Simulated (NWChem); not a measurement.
|  | SMILES | formula | geometry optimised at |
|---|---|---|---|
| A | [F][W](=[NH])(=[S])[OH] | WNH2SOF | PBE0/def2-SVP |
| B | C=C(F)C(=C)Cl | C4H4ClF | PBE0/def2-SVP |
| C | CO[Si][SiH3] | CH6OSi2, singlet | PBE0/def2-SVP |
| D | FC(F)(Cl)Br | CBrClF2 | B3LYP/6-31G* (spherical d) |

**Question.** Rank by dipole moment, lowest first, as NWChem gives it at MPW1K/def2-SVP; def2 core potentials past Kr. Flexible species stand in one conformer each, which need not be the lowest.

**Answer.** B (0.19 D), D (0.47 D), C (1.92 D), A (3.79 D)
